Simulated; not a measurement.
Reactions of `F[CH2][GaH][SnH3]`.

Computed with an electronic-structure code on PBE0-D4/def2-TZVP structures; ΔE is electronic, products minus reactants. CBS: MP2 limit from def2 TZ/QZ plus the TZ coupled-cluster correction, frozen cores. This one scheme is used for every species. def2 core potentials past Kr. For Ga, Sn outer-core shells are correlated without core-valence functions, which leaves a few kJ/mol of doubt a bond. Scalar relativity is left out up to krypton. Each species was taken in one conformer, which may not be the lowest.

Problem. Order these by ΔE at CCSD(T)/CBS, lowest first. (Estimate.)
A. `F[CH2][GaH][SnH3]` + `CB(C)[SiH2]Cl` → `F[CH2][GaH][SiH2]Cl` + `C[B](C)[SnH3]`
B. `F[CH2][GaH][SnH3]` + `CC(F)[SiH3]` → `[CH3][GaH][CH2]F` + `F[CH]([SiH3])[SnH3]`
C. `F[CH2][GaH][SnH3]` + `C[SiH](N)Cl` → `[NH2][GaH][CH2]F` + `C[SiH](Cl)[SnH3]`
D. `F[CH2][GaH][SnH3]` + H–F → `F[CH2][GaH][F]` + `[SnH4]`
E. `F[CH2][GaH][SnH3]` + `C=C[SiH2]N` → `C=C[SiH2][SnH3]` + `[NH2][GaH][CH2]F`
F. `F[CH2][GaH][SnH3]` + CH₃NH₂ → `C[NH][GaH][CH2]F` + `[SnH4]`
G. `F[CH2][GaH][SnH3]` + CH₃SH → `F[CH2][GaH][SH]` + `[CH3][SnH3]`

Solution. G (-21.4 kcal/mol), D (-8.1 kcal/mol), F (+0.8 kcal/mol), E (+5.6 kcal/mol), A (+8.4 kcal/mol), C (+11.0 kcal/mol), B (+14.3 kcal/mol).

Largest T1 diagnostic: 0.014, for `C[NH][GaH][CH2]F`.

Wall-clock times of runs on species here: PBE0-D4/def2-TZVP vibrational analysis (14 runs), 1.2 s to 6.5 min each. They ran on 2 to 4 threads of various AMD EPYC, Arm Neoverse and Intel Xeon processors (where recorded), plus one NVIDIA H100 GPU for one of the runs. Some shared hosts and GPUs; development build.
